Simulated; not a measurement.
Consider the formal exchange of groups at a Ga–S bond: `C[S][GaH][Cl]` + acetylene → `C#[C][GaH][Cl]` + CH₃SH.

Program: an electronic-structure code. Geometries: PBE0-D4/def2-TZVP. ΔE: electronic, gas phase. CCSD(T)/CBS adds triple-zeta CCSD(T) − MP2 to the extrapolated MP2 energy (def2 sets, frozen cores). This one scheme is used for every species. DFT in def2-TZVPP. B3LYP here is the variant with VWN-RPA as its local correlation; programs differ in this. For Ga outer-core shells are correlated without core-valence functions, which leaves a few kJ/mol of doubt a bond. Scalar relativity is left out up to krypton. Each species was taken in one conformer, which may not be the lowest.

```
           level  ΔE (kJ/mol)
        B3LYP-D4         61.0
     HF/def2-SVP         47.5
    MP2/def2-SVP         55.3
CCSD(T)/def2-SVP         54.7
```

Q: What does CCSD(T)/CBS give? (Best estimate.)

A: Computed: +58.3 kJ/mol. The listed levels differ from it by 2.7, -10.8, -3.0, -3.6 kJ/mol.

Largest T1 diagnostic among the species: 0.013.

At CCSD(T), def2-SVP lies −3.5 kJ/mol from the extrapolated value and def2-TZVPP −6.5 kJ/mol. Leaving LDA and LC-ωPBE aside and taking each functional with its dispersion term where it has one, the values, not all of them listed here, spread over 9.1 kJ/mol, from B2PLYP to PBE-D4. LDA lies +6.8 kJ/mol from PBE without D4.

CCSD(T)/CBS has its own doubt, a few kJ/mol and more with outer-core shells, so smaller differences from it don't rank the levels.

Wall times of runs on species here (4 to 8 atoms): PBE-D4/def2-TZVPP single point (4 runs), 0.4 to 2.5 s each; CCSD(T)/def2-SVP single point (4 runs), 0.2 to 4.4 s each; PBE0-D4/def2-TZVP relaxation (4 runs), 2.4 to 28 s each; PBE0-D4/def2-TZVP vibrational analysis (4 runs), 6 s to 2.1 min each. They ran on 2 to 4 threads of Intel Xeon 6975P-C (where recorded). Some hosts were shared, and the program was a development build.
